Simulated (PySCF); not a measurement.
The vertical singlet excitations below were computed for one of the candidates. Method: TDDFT B3LYP/def2-SVPD, vertical, gas phase, core orbitals frozen in the response (PySCF 2.14.0, density-fitted response routines). Geometries: GFN2-xTB, one conformer each.

| state | E (eV) | f | main configurations (H = HOMO, L = LUMO) |
| --- | --- | --- | --- |
| S1 | 6.21 | 0.034 | H→L (75%), H→L+2 (22%) |
| S2 | 6.55 | 0.0063 | H→L+3 (61%), H→L+2 (20%), H→L (14%) |
| S3 | 6.68 | 0.0080 | H→L+2 (52%), H→L+3 (31%), H→L (9%) |
| S4 | 7.09 | 0.323 | H→L+1 (92%) |
| S5 | 7.25 | 0.0009 | H→L+4 (86%) |
| S6 | 7.34 | 0.013 | H→L+5 (97%) |
| S7 | 7.46 | 0.0023 | H→L+6 (91%) |
| S8 | 7.84 | 0.0084 | H→L+7 (87%) |

Orbital energies (eV): HOMO-3 -9.40, HOMO-2 -9.09, HOMO-1 -9.06, HOMO -6.52, LUMO 0.45, LUMO+1 0.65, LUMO+2 0.83.

Question: Which candidate is it?
A. `C=COCCCC`
B. `COC1CCCC1`
C. `C[C@H](O)/C=C/OC=O`
D. `O=C[C@@H]1CO[C@H]1CO`
E. `OC1CCCCC1`

Answer: A. Its S1 lies at 6.21 eV; the nearest of the others has S1 at 6.57 eV. S1 is HOMO→LUMO (75%), HOMO→LUMO+2 (22%). Löwdin shares by element: HOMO carbon 59% or more, oxygen 26%, hydrogen 4% or more; LUMO carbon 47% or more (atoms not listed hold the other 53%). At the same level the other candidates give, for their lowest levels:
- `C[C@H](O)/C=C/OC=O`: 5.66 eV (f 0.011); 5.80 eV (f 0.323); 6.28 eV (f 0.060); 6.71 eV (f 0.036); 7.13 eV (f 0.132); T1 4.18 eV; HOMO -7.38, LUMO -1.14 eV
- `OC1CCCCC1`: 6.66 eV (f 0.012); 7.09 eV (f 0.000); 7.35 eV (f 0.008); 7.63 eV (f 0.012); 7.95 eV (f 0.025); T1 6.44 eV; HOMO -7.32, LUMO 0.43 eV
- `O=C[C@@H]1CO[C@H]1CO`: 4.18 eV (f 0.000); 5.34 eV (f 0.003); 6.00 eV (f 0.036); 6.77 eV (f 0.001); 6.97 eV (f 0.002); T1 3.59 eV; HOMO -7.55, LUMO -1.52 eV
- `COC1CCCC1`: 6.57 eV (f 0.011); 7.02 eV (f 0.006); 7.11 eV (f 0.006); 7.50 eV (f 0.005); 7.92 eV (f 0.018); T1 6.46 eV; HOMO -6.98, LUMO 0.47 eV

Conformer computed: `[CH2:1]=[CH:2][O:3][CH2:4][CH2:5][CH2:6][CH3:7]`: C1–C2–O3–C4 0°, C2–O3–C4–C5 180°, O3–C4–C5–C6 180°, C4–C5–C6–C7 180°.
Triplets come from the Tamm–Dancoff approximation.

Run times: 5 timed runs behind this (TDDFT B3LYP/def2-SVPD; inputs of 16 to 19 atoms) took 41 to 80 s of wall time each (median 71 s), on one thread (processor not recorded).
